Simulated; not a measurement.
Results of a calculation; reference values are marked as such.
Species: neutral holmium. Configuration: [Xe] 4f11.25 6s1.75 (fractional occupations, a model configuration).

Code: a radial shooting solver on a logarithmic mesh with Libxc functionals. Model: scalar-relativistic Kohn-Sham, SOGGA, spin-polarised, spherical densities, point nucleus; open shells are filled with parallel spins first (spin-orbit coupling, left out, can overturn this in heavy ions).

Energy parts (eV):
| part | energy |
|---|---|
| total | -343183.87 |
| kinetic | 371172.79 |
| electron-nucleus | -841325.64 |
| Hartree | 134200.86 |
| exchange-correlation | -7231.87 |

Orbitals (lengths in bohr, moments of r in powers of bohr; r(max) is where P^2 peaks):
1s up: occ. 1; eigenvalue (eV) -55476.63; <r^4> 9.258e-07; r(max) 0.01312; <r^2> 0.0005883
1s down: occ. 1; eigenvalue (eV) -55476.63; <r^4> 9.258e-07; r(max) 0.01312; <r^2> 0.0005883
2s up: occ. 1; eigenvalue (eV) -9277.899; <r^4> 0.0001447; r(max) 0.07463; <r^2> 0.009172
2s down: occ. 1; eigenvalue (eV) -9277.863; <r^4> 0.0001447; r(max) 0.07463; <r^2> 0.009172
2p up: occ. 3; eigenvalue (eV) -8219.737; <r^4> 0.0001095; r(max) 0.06061; <r^2> 0.007443
2p down: occ. 3; eigenvalue (eV) -8219.711; <r^4> 0.0001095; r(max) 0.06061; <r^2> 0.007443
3s up: occ. 1; eigenvalue (eV) -2070.835; <r^4> 0.005505; r(max) 0.2113; <r^2> 0.06043
3s down: occ. 1; eigenvalue (eV) -2069.698; <r^4> 0.005498; r(max) 0.2113; <r^2> 0.06039
3p up: occ. 3; eigenvalue (eV) -1747.530; <r^4> 0.005803; r(max) 0.2078; <r^2> 0.06077
3p down: occ. 3; eigenvalue (eV) -1746.397; <r^4> 0.005793; r(max) 0.2077; <r^2> 0.06072
3d up: occ. 5; eigenvalue (eV) -1337.165; <r^4> 0.004571; r(max) 0.1696; <r^2> 0.05076
3d down: occ. 5; eigenvalue (eV) -1336.294; <r^4> 0.004560; r(max) 0.1695; <r^2> 0.05071
4s up: occ. 1; eigenvalue (eV) -408.2639; <r^4> 0.1346; r(max) 0.4838; <r^2> 0.3041
4s down: occ. 1; eigenvalue (eV) -405.8539; <r^4> 0.1347; r(max) 0.4838; <r^2> 0.3042
4p up: occ. 3; eigenvalue (eV) -301.8805; <r^4> 0.1780; r(max) 0.5056; <r^2> 0.3447
4p down: occ. 3; eigenvalue (eV) -299.5013; <r^4> 0.1783; r(max) 0.5055; <r^2> 0.3448
4d up: occ. 5; eigenvalue (eV) -158.2429; <r^4> 0.2800; r(max) 0.5230; <r^2> 0.4136
4d down: occ. 5; eigenvalue (eV) -155.9009; <r^4> 0.2815; r(max) 0.5230; <r^2> 0.4143
4f up: occ. 7; eigenvalue (eV) -2.4443; <r^4> 5.138; r(max) 0.5238; <r^2> 1.057
4f down: occ. 4.25; eigenvalue (eV) -0.4319; <r^4> 13.57; r(max) 0.5251; <r^2> 1.289
5s up: occ. 1; eigenvalue (eV) -49.6743; <r^4> 5.094; r(max) 1.135; <r^2> 1.840
5s down: occ. 1; eigenvalue (eV) -48.4843; <r^4> 5.235; r(max) 1.139; <r^2> 1.863
5p up: occ. 3; eigenvalue (eV) -25.1903; <r^4> 11.36; r(max) 1.301; <r^2> 2.657
5p down: occ. 3; eigenvalue (eV) -24.3270; <r^4> 11.82; r(max) 1.309; <r^2> 2.706
6s up: occ. 1; eigenvalue (eV) -3.5789; <r^4> 618.3; r(max) 3.489; <r^2> 19.55
6s down: occ. 0.75; eigenvalue (eV) -3.3405; <r^4> 666.2; r(max) 3.523; <r^2> 20.19

The highest occupied level is 4f down at -0.432 eV. The density falls to 0.001 e/bohr^3 at r = 5.07 bohr. Summed over all electrons, <r^2> = 75.23 bohr^2, which gives a Langevin (diamagnetic) susceptibility term of -59.6 x 10^-6 cm^3/mol. Spin moment in Bohr magnetons: 3.

The run behind this took 0.82 s (wall time) on one thread (processor not recorded).
